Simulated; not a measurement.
Consider the formal exchange of groups at the Al–C bond: `[CH3][Al]([CH3])[OH]` + `C=C(O)[Se][GaH2]` → `[CH3][Al]([OH])[Se][GaH2]` + `C=C(C)O`.

Calculated with an electronic-structure code (gas phase, PBE0-D4/def2-TZVP geometries, no zero-point term in ΔE). CCSD(T)/CBS is the MP2 limit (def2-TZVPP, def2-QZVPP) plus CCSD(T) − MP2 in def2-TZVPP, frozen cores. Functionals use def2-TZVPP. B3LYP here is the variant with VWN-RPA as its local correlation; programs differ in this. For Ga, Se outer-core shells are correlated without core-valence functions, which leaves a few kJ/mol of doubt a bond. Scalar relativity is left out up to krypton. Each species was taken in one conformer, which may not be the lowest. Close contacts that the SMILES don't draw, and that count in the energies: Ga···O 2.18 Å in `C=C(O)[Se][GaH2]`; Ga···O 2.10 Å in `[CH3][Al]([OH])[Se][GaH2]`.

`[CH3][Al]([CH3])[OH]`:

```xyz
11

C     1.132    1.244    0.773
Al    0.190   -0.017   -0.370
C    -1.408   -1.002    0.171
O     0.855   -0.251   -1.922
H     1.375    0.800    1.745
H     0.513    2.123    0.983
H     2.061    1.592    0.317
H    -1.133   -1.967    0.612
H    -2.076   -1.217   -0.668
H    -1.982   -0.462    0.929
H     0.473   -0.843   -2.568
```

`C=C(O)[Se][GaH2]`:

```xyz
10

C    -0.184   -1.281   -1.515
C    -0.090   -0.219   -0.728
O     0.746   -0.206    0.397
Se   -0.953    1.460   -0.836
Ga   -0.101    1.510    1.432
H     0.419   -2.166   -1.344
H    -0.859   -1.277   -2.357
H     0.923   -1.103    0.708
H    -0.979    0.791    2.512
H     1.078    2.491    1.729
```

`[CH3][Al]([OH])[Se][GaH2]`:

Z-matrix (Å, degrees):
```
Ga
Se 1 2.455
O 1 2.103 2 85.1
Al 1 2.928 2 48.5 3 0.0
H 1 1.567 2 114.6 3 102.6
H 1 1.567 2 114.5 3 -102.6
H 3 0.957 1 128.4 2 179.9
C 4 1.935 1 165.6 2 179.7
H 8 1.092 4 111.2 1 178.7
H 8 1.094 4 111.2 1 58.3
H 8 1.094 4 111.1 1 -61.2
```

`C=C(C)O`:

Cartesian coordinates in Å:
```
C 1.106 -0.340 0.702
C -0.114 -0.136 0.211
C -0.421 0.597 -1.045
O -1.253 -0.577 0.806
H 1.268 -0.883 1.626
H 1.975 0.037 0.181
H -0.959 -0.054 -1.739
H -1.069 1.452 -0.834
H 0.491 0.951 -1.523
H -1.023 -1.046 1.615
```

| level | ΔE (kJ/mol) |
| --- | --- |
| B3LYP-D4 | -174.5 |
| ωB97X-V | -182.1 |
| CCSD/def2-TZVPP | -183.8 |
| HF/def2-QZVPP | -202.3 |

(1) What does CCSD(T)/CBS give? (Best estimate.)

Largest T1 diagnostic among the species: 0.012.

Results:

(1) The calculation gave: -183.2 kJ/mol. The listed levels differ from it by 8.7, 1.1, -0.6, -19.1 kJ/mol.

In def2-TZVPP, CCSD(T) changes the Hartree–Fock value by +22.7 kJ/mol (the triples alone add +2.7 kJ/mol) and MP2 changes it by +23.0 kJ/mol. From PBE to PBE0 (25 % exact exchange), in def2-TZVPP and without D4, ΔE moves by −12.8 kJ/mol.

CCSD(T)/CBS has its own doubt, a few kJ/mol and more with outer-core shells, so smaller differences from it don't rank the levels.

Wall times of runs on species here (10 to 11 atoms): PBE0-D4/def2-TZVPP single point (4 runs), 1.4 to 8.5 s each on 2 to 4 threads, plus one NVIDIA H100 GPU for one of the runs; B3LYP-D4/def2-TZVPP single point (4 runs), 2.3 to 15 s each on 2 to 4 threads, plus one NVIDIA H100 GPU for one of the runs; MP2/def2-QZVPP single point (4 runs), 4.9 to 44 s each on 2 to 4 threads, plus one NVIDIA H100 GPU for 2 of the runs; CCSD(T)/def2-TZVPP single point (4 runs), 4.7 s to 3.5 min each on 2 to 4 threads, plus one NVIDIA H100 GPU for 2 of the runs; PBE0-D4/def2-TZVP relaxation (4 runs), 13 s to 1.9 min each on 2 to 4 threads, plus one NVIDIA H100 GPU for 2 of the runs; PBE0-D4/def2-TZVP vibrational analysis (3 runs), 61 s to 4.7 min each on 2 to 4 threads, plus one NVIDIA H100 GPU for one of the runs. They ran on AMD EPYC 7R13 or Arm Neoverse V1 (where recorded). Some hosts and some GPUs were shared, and the program was a development build.
